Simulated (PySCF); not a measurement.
CH8OSi2, closed shell: at the start structure of a reaction step.

run.py

```python
import json, numpy as np
from pyscf import gto, scf, dft, mp, cc
EV, BOHR = 27.211386245988, 0.529177210903
mol = gto.M(atom="""
Si -1.602919 -0.730733 0.382715
Si 0.402375 -1.815909 -0.323309
H -1.360210 1.344885 -0.969637
O -1.031033 1.120657 -0.092987
C 0.284201 1.654568 0.125875
H -1.067658 -0.488868 1.786561
H 0.541080 -1.830880 -1.814132
H 1.723994 -1.328854 0.188127
H 0.288021 -3.242979 0.104132
H 1.001113 1.204284 -0.561831
H 0.255687 2.738829 0.008505
H 0.542756 1.391699 1.148110
""", basis="6-31g", charge=0, spin=0, max_memory=8670, verbose=0)
def mean_field(mol, dm=None):
    mf = dft.RKS(mol, xc="b3lypg").density_fit()
    mf.conv_tol = 1e-9; mf.grids.level = 4
    mf.kernel(dm0=dm)
    if not mf.converged: mf = mf.newton().run(mf.mo_coeff, mf.mo_occ)
    assert mf.converged
    return mf
def d4(mol):
    from pyscf.dispersion.dftd4 import DFTD4Dispersion
    real = gto.M(atom=[(mol.atom_pure_symbol(i), mol.atom_coord(i)) for i in range(12)], unit='B', charge=mol.charge, spin=None, basis='def2-svp', verbose=0)
    r = DFTD4Dispersion(real, xc="b3lyp", atm=True).get_dispersion(grad=True); return r["energy"], r["gradient"]
def energy_and_gradient(mol, dm=None):
    mf = mean_field(mol, dm); e, g = d4(mol)
    return mf, (mf.e_tot + e) * EV, (mf.nuc_grad_method().kernel()[:12] + g) * EV / BOHR
out = {}
mf = mean_field(mol); e = d4(mol)[0]
out.update(energy=(mf.e_tot + e) * EV, converged=True, dispersion=e * EV)
out['s2'] = mf.spin_square()[0]; out['nelec'] = mol.nelec
print(f"Total energy {out['energy']:.6f} eV, <S^2> {out['s2']:.4f}")
json.dump(out, open("out.json", "w"), default=float)
```

Command:

```bash
OMP_NUM_THREADS=4 python run.py
```

It printed (PySCF 2.14):

```
Total energy -18966.303982 eV, <S^2> 0.0000
```

The run took about 10 s on 4 CPU threads of an Intel Xeon (shared host).
